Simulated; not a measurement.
Results of the Gaussian-basis code of the program.

A structure relaxed at PBE0-D4/def2-TZVP, charge 0, multiplicity 1:

```xyz
12

C     0.2091    1.1628    1.2493
Si    0.2085   -0.0333   -0.1791
O     1.7185   -0.5623   -0.5718
S    -0.7037    1.0724   -1.7899
B    -1.0001   -1.6401    0.0682
F    -0.8057   -2.7392   -0.6410
H    -0.8115    1.4421    1.5219
H     0.7549    2.0764    0.9995
H     0.6850    0.7107    2.1230
H     2.3474    0.0861   -0.8947
H    -0.6327    0.0572   -2.6679
H    -1.9696   -1.6328    0.7824
```

**Question.** Give its formula and SMILES.

**Answer.** CH6BFOSSi, `C[Si](O)(S)BF`.

**Question.** Summarise the bond lengths by kind.

**Answer.** 1 × C–Si 1.863 Å; 3 × C–H 1.093 Å; 1 × O–Si 1.647 Å; 1 × S–Si 2.156 Å; 1 × B–Si 2.026 Å; 1 × H–O 0.959 Å; 1 × H–S 1.344 Å; 1 × B–F 1.322 Å; 1 × B–H 1.204 Å.

Wall-clock time of a run on this molecule (12 atoms): PBE0-D4/def2-TZVP relaxation, 25 s. It ran on one NVIDIA H100 GPU, with 2 threads of AMD EPYC 7R13. The host and GPU were shared, so the time is rough. The program was a development build.
